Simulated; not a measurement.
Isolated molecules relaxed with PBE0-D4/def2-TZVP; ΔE leaves out vibrations. CBS: MP2 limit from def2 TZ/QZ plus the TZ coupled-cluster correction, frozen cores. Functionals use def2-TZVPP. For Se outer-core shells are correlated without core-valence functions, which leaves a few kJ/mol of doubt a bond. Scalar relativity is left out up to krypton. One conformer a species, not always the lowest.

Consider the ligand exchange at the Si–Se bond: `B[Se][SiH2]F` + `OC(O)F` → `OC(F)O[SiH2]F` + `B[SeH]`.

`B[Se][SiH2]F`:

Z-matrix (Å, degrees):
```
Si
Se 1 2.276
F 1 1.597 2 110.1
H 1 1.478 2 109.8 3 -118.8
H 1 1.480 2 108.3 3 117.5
B 2 1.915 1 97.3 3 86.3
H 6 1.191 2 116.4 1 -178.9
H 6 1.191 2 120.8 1 1.5
```

`OC(O)F`:

Z-matrix (Å, degrees):
```
C
O 1 1.368
F 1 1.359 2 110.7
O 1 1.380 2 113.2 3 -117.0
H 1 1.095 2 106.9 3 117.6
H 2 0.966 1 107.6 3 63.9
H 4 0.962 1 107.9 2 -60.7
```

`OC(F)O[SiH2]F`:

```xyz
10

O     1.257    0.932   -1.687
C     0.540    0.861   -0.544
F    -0.705    1.435   -0.715
O     0.348   -0.450   -0.165
Si   -0.661   -1.016    1.002
F    -0.286   -0.330    2.391
H     0.900    0.286   -2.309
H     1.056    1.443    0.224
H    -2.073   -0.701    0.721
H    -0.376   -2.460    1.083
```

`B[SeH]`:

```xyz
5

B     0.038    0.297   -0.563
Se    0.692   -0.207    1.147
H    -1.028   -0.066   -0.943
H     0.761    0.988   -1.210
H    -0.464   -1.012    1.569
```

CCSD(T)/CBS gives -50.7 kJ/mol.

Question: Another level gave -51.6 kJ/mol. Which?
A. PBE0/def2-TZVPP
B. MP2/def2-TZVPP
C. CCSD/def2-TZVPP
D. HF/def2-TZVPP

Answer: B. MP2/def2-TZVPP -51.6, CCSD/def2-TZVPP -57.5, PBE0 -43.4, HF/def2-TZVPP -66.6 kJ/mol.

Largest T1 diagnostic among the species: 0.013.

In def2-TZVPP, CCSD(T) changes the Hartree–Fock value by +11.2 kJ/mol (the triples alone add +2.1 kJ/mol) and MP2 changes it by +15.0 kJ/mol.

CCSD(T)/CBS has its own doubt, a few kJ/mol and more with outer-core shells, so smaller differences from it don't rank the levels.

Wall times of runs on species here (5 to 10 atoms): PBE0-D4/def2-TZVPP single point (4 runs), 1.2 to 2.2 s each on 2 to 4 threads; PBE0-D4/def2-TZVP relaxation (4 runs), 9.5 to 35 s each on 2 to 4 threads; CCSD(T)/def2-TZVPP single point (4 runs), 9.5 s to 2.6 min each on 2 to 4 threads; PBE0-D4/def2-TZVP vibrational analysis (2 runs), 31 to 60 s each on 2 threads. They ran on various Arm Neoverse and Intel Xeon processors (where recorded). Some hosts were shared with other jobs. The program was a development build.
